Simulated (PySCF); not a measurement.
# Computed structure and properties of [Tm(Cp)(CH3)2]−

System: [Tm(Cp)(CH3)2]− (singlet in the valence; each metal's 4f electrons, 13 of them, lie in its core potential, out of spins and levels); start: template (Cs). Method: PySCF 2.14.0, RKS PBE0, Tm lcecp-0-SVP with ECP59, C def2-SVP, H def2-SVP; non-relativistic Hamiltonian with scalar-relativistic core potentials where named; density fitting; no spin-orbit coupling.

Input of the relaxation:

```python
mol = gto.M(atom='''
Tm     0.00000     0.00000    -0.39347
C      0.00000     1.21000     2.00903
C     -1.15080     0.37390     2.00903
C     -0.71120    -0.97890     2.00903
C      0.71120    -0.97890     2.00903
C      1.15080     0.37390     2.00903
H      0.00000     2.30000     2.05903
H     -2.18740     0.71070     2.05903
H     -1.35190    -1.86070     2.05903
H      1.35190    -1.86070     2.05903
H      2.18740     0.71070     2.05903
C      1.90560     0.00000    -2.09617
H      1.83420     0.89000    -2.72137
H      2.86130     0.00000    -1.57187
H      1.83420    -0.89000    -2.72137
C     -1.90560     0.00000    -2.09617
H     -1.83420    -0.89000    -2.72137
H     -2.86130     0.00000    -1.57187
H     -1.83420     0.89000    -2.72137''',
    basis={'Tm': 'lcecp-0-SVP', 'C': 'def2-SVP', 'H': 'def2-SVP'},
    ecp={'Tm': 'lcecp-0-SVP'},
    charge=-1, spin=0)
mf = dft.RKS(mol, xc='PBE0')
mf.grids.atom_grid = (50, 194)  # f atoms: unpruned, at least (60, 302)
mf = mf.density_fit()  # fitting sets: Tm AutoAux, C def2-universal-JKFIT, H def2-universal-JKFIT
mf.conv_tol = 1e-08; mf.max_cycle = 55
mf.kernel(dm0)  # dm0: converged density of the start geometry
# quasi-Newton relaxation in Cartesian coordinates to a largest gradient under 0.00045 Eh/bohr, steps kept in the point group
```

Run from Python with OMP_NUM_THREADS=4; the lines above give its settings. Where DIIS fails, smearing, a level shift and second-order steps follow.
It took 8.3 min on 4 threads of Intel(R) Xeon(R) Processor @ 2.50GHz (Skylake/Cascade Lake), on a shared host, from the converged density of the start.

Course of the relaxation:

```tsv
step	energy above end (eV)	largest force component within the symmetry (eV/Å)
0	0.4391	1.996
1	0.2679	1.538
2	0.1153	0.831
3	0.0554	0.458
4	0.0241	0.247
5	0.0129	0.147
6	0.0095	0.107
7	0.0080	0.085
13	0.0016	0.069
14	0.0008	0.033
15	0.0003	0.031
16	0.0001	0.027
17	0.0000	0.027
18	0.0000	0.018
```
(The steps between are left out.)

Relaxed geometry (Cs):

```xyz
19

Tm    0.0000   -0.0030   -0.5954
C     0.0000    1.2037    2.0396
C    -1.1459    0.3718    2.0433
C    -0.7085   -0.9727    2.0456
C     0.7085   -0.9727    2.0456
C     1.1459    0.3718    2.0433
H     0.0000    2.2964    2.0583
H    -2.1850    0.7069    2.0434
H    -1.3534   -1.8544    2.0604
H     1.3534   -1.8544    2.0604
H     2.1850    0.7069    2.0434
C     2.1526   -0.0007   -2.0656
H     2.1964    0.8856   -2.7374
H     3.1241   -0.0093   -1.5261
H     2.1889   -0.8758   -2.7524
C    -2.1526   -0.0007   -2.0656
H    -2.1889   -0.8758   -2.7524
H    -3.1241   -0.0093   -1.5261
H    -2.1964    0.8856   -2.7374
```

```tsv
contact	Å
Tm1–C2 (Cp)	2.898
Tm1–C12 (CH3)	2.607
Tm1–C16 (CH3)	2.607
```

On the finer grid (75, 302):

```json
{
  "HOMO": "not given (4f levels lie in the core)",
  "LUMO": "not given (4f levels lie in the core)",
  "Dipole about the centre of mass": "2.15 D",
  "Set of Mulliken populations of Tm1 outside the core potential": "s 2.40, p 6.33, d 0.66, f 0.01",
  "D3(BJ) dispersion energy (not in the energies)": "-0.387 eV"
}
```

```json
{"atom": "Tm1", "Mulliken (e)": "0.60", "Löwdin (e)": "0.33", "spin (e)": "0.00"}
{"atom": "C2", "Mulliken (e)": "-0.14", "Löwdin (e)": "-0.12", "spin (e)": "0.00"}
{"atom": "C3", "Mulliken (e)": "-0.09", "Löwdin (e)": "-0.10", "spin (e)": "0.00"}
{"atom": "C4", "Mulliken (e)": "-0.12", "Löwdin (e)": "-0.11", "spin (e)": "0.00"}
{"atom": "C5", "Mulliken (e)": "-0.12", "Löwdin (e)": "-0.11", "spin (e)": "0.00"}
{"atom": "C6", "Mulliken (e)": "-0.09", "Löwdin (e)": "-0.10", "spin (e)": "0.00"}
{"atom": "H7", "Mulliken (e)": "-0.01", "Löwdin (e)": "0.02", "spin (e)": "0.00"}
{"atom": "H8", "Mulliken (e)": "0.00", "Löwdin (e)": "0.03", "spin (e)": "0.00"}
{"atom": "H9", "Mulliken (e)": "-0.01", "Löwdin (e)": "0.02", "spin (e)": "0.00"}
{"atom": "H10", "Mulliken (e)": "-0.01", "Löwdin (e)": "0.02", "spin (e)": "0.00"}
{"atom": "H11", "Mulliken (e)": "0.00", "Löwdin (e)": "0.03", "spin (e)": "0.00"}
{"atom": "C12", "Mulliken (e)": "-0.50", "Löwdin (e)": "-0.47", "spin (e)": "0.00"}
{"atom": "H13", "Mulliken (e)": "0.00", "Löwdin (e)": "0.01", "spin (e)": "0.00"}
{"atom": "H14", "Mulliken (e)": "0.00", "Löwdin (e)": "0.00", "spin (e)": "0.00"}
{"atom": "H15", "Mulliken (e)": "0.00", "Löwdin (e)": "0.01", "spin (e)": "0.00"}
{"atom": "C16", "Mulliken (e)": "-0.50", "Löwdin (e)": "-0.47", "spin (e)": "0.00"}
{"atom": "H17", "Mulliken (e)": "0.00", "Löwdin (e)": "0.01", "spin (e)": "0.00"}
{"atom": "H18", "Mulliken (e)": "0.00", "Löwdin (e)": "0.00", "spin (e)": "0.00"}
{"atom": "H19", "Mulliken (e)": "0.00", "Löwdin (e)": "0.01", "spin (e)": "0.00"}
```

The 4f levels lie in the core potential and are missing. Their spin isn't counted.

No frequency check is given here. The steps kept the symmetry Cs of the start, so a lower state may lie off it.

Taking off one Cp (charge -1, singlet; the rest: singlet) in vacuum, both parts rigid, costs 2.85 eV; the small basis without counterpoise inflates it.

Rigid scan of Cp along the line from its metal, all other atoms held (where the atom bridges, its other bond changes as well):

(distance to the ring centre (Å), energy (eV)): (2.34, 0.329), (2.44, 0.130), (2.54, 0.029), (2.64, 0.000), (2.74, 0.022), (2.84, 0.080), (3.04, 0.258), (3.34, 0.585), (3.74, 1.003), (4.24, 1.419)

Taking off one CH3 (charge -1, singlet; the rest: singlet) in vacuum, both parts rigid, costs 3.82 eV; the small basis without counterpoise inflates it.

Rigid scan of CH3 along the line from its metal, all other atoms held (where the atom bridges, its other bond changes as well):

distance to C12 (Å), energy (eV) and a bar:
```
     2.31      0.308 ######
     2.41      0.121 ##
     2.51      0.027 #
     2.61      0.000 
     2.71      0.022 
     2.81      0.079 ##
     3.01      0.255 #####
     3.31      0.586 ############
     3.71      1.026 #####################
     4.21      1.489 ##############################
```

One start shape was tried, so this needn't be the lowest isomer.

An lcecp potential fixes the number of 4f electrons, so in runs with it no electron can move into or out of that shell.
